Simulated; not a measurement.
Values are calculated unless marked as measured or tabulated.
The thallium ion Tl3+, configuration [Xe] 4f14 5d10.

Code: a radial shooting solver on a logarithmic mesh with Libxc functionals. Model: scalar-relativistic Kohn-Sham, MS2 meta-GGA, spin-polarised, spherical densities, finite nucleus; meta-GGA in the generalised Kohn-Sham scheme; Fermi nuclear charge, rms radius 5.4759 fm.

Energy parts (Ry):
part                        energy
total                  -40476.2640
kinetic                 45564.3460
electron-nucleus      -100757.5462
Hartree                 15469.3879
exchange-correlation     -752.4518

Orbitals (lengths in bohr, moments of r in powers of bohr; <r^-3> diverges for s and p1/2; r(max) is where P^2 peaks):
orbital  occ.  eigenvalue (Ry)       <r^4>  <r^-3>   r(max)
1s          2        -6296.478   3.756e-07       -  0.01003
2s          2        -1123.639  0.00005443       -  0.05810
2p          6        -966.5015  0.00004489   28130  0.04833
3s          2        -270.2343    0.001954       -   0.1637
3p          6        -224.8715    0.002174    6495   0.1637
3d         10        -177.8858    0.001673   794.3   0.1335
4s          2        -62.22859     0.04295       -   0.3690
4p          6        -47.32754     0.05759    1581   0.3888
4d         10        -29.83202     0.07840   170.8   0.3954
5s          2        -11.82071       1.085       -   0.8089
4f         14        -10.53695      0.1376   34.13   0.3583
5p          6         -7.79695       1.948   279.1   0.9061
5d         10         -3.26277       7.156   19.07    1.106

The highest occupied level is 5d at -44.392 eV. For comparison, the ionisation energy in NIST's Atomic Spectra Database is 51.14 eV (measured). In exact Kohn-Sham theory the highest level is minus the ionisation energy, but local and semilocal functionals leave it too shallow, through self-interaction and a potential that decays too fast; potentials with the right tail come closer. The electron density at the nucleus is 2.718e+06 e/bohr^3 (large components only). The density falls to 0.001 e/bohr^3 at r = 3.19 bohr. Summed over all electrons, <r^2> = 37.35 bohr^2, which gives a Langevin (diamagnetic) susceptibility term of -29.6 x 10^-6 cm^3/mol.

Beside tabulated values, note that scalar-relativistic runs lack spin-orbit coupling.

The calculation behind this took 0.29 s of wall time on one thread (processor not recorded).
